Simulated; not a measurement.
Results of a calculation; reference values are marked as such.
Problem. These are the eigenvalues of the occupied orbitals of an atom or ion with whole-number occupations (eV). Code: a radial shooting solver on a logarithmic mesh with Libxc functionals. Model: Dirac Kohn-Sham, BLYP, spin-unpolarised, spherical densities, finite nucleus; Fermi nuclear charge, rms radius of each element as measured or else 0.836 A^(1/3) + 0.57 fm.

| orbital | eigenvalue |
|---|---|
| 1s1/2 | -201921.7 |
| 2s1/2 | -42171.69 |
| 2p1/2 | -41222.98 |
| 2p3/2 | -29205.92 |
| 3s1/2 | -12058.48 |
| 3p1/2 | -11571.89 |
| 3p3/2 | -8654.166 |
| 3d3/2 | -7870.484 |
| 3d5/2 | -7383.586 |
| 4s1/2 | -4146.234 |
| 4p1/2 | -3903.239 |
| 4p3/2 | -3059.377 |
| 4d3/2 | -2677.122 |
| 4d5/2 | -2542.742 |
| 4f5/2 | -2044.412 |
| 4f7/2 | -2004.210 |
| 5s1/2 | -1750.259 |
| 5p1/2 | -1637.884 |
| 5p3/2 | -1372.626 |
| 5d3/2 | -1202.996 |
| 5d5/2 | -1162.179 |
| 5f5/2 | -953.7184 |

Which element is it, and in what charge state? The configuration may be excited.

Solution. Z = 114, flerovium, charge +33: Fl33+ in [Xe] 4f14 5d(3/2: 3, 5/2: 6) 5f(5/2: 4, 7/2: 0). The list shows which subshells hold electrons but not how many an open one holds; the 1s level, -7420.5 hartree, gives Z - s = 121.8 by -(Z - s)^2/2, which with screening and relativity narrows Z to a few neighbours, and the depths of the outer levels then fix element, charge and occupations together.

Cost: the calculation behind this took 0.22 s of wall time on one thread (processor not recorded).
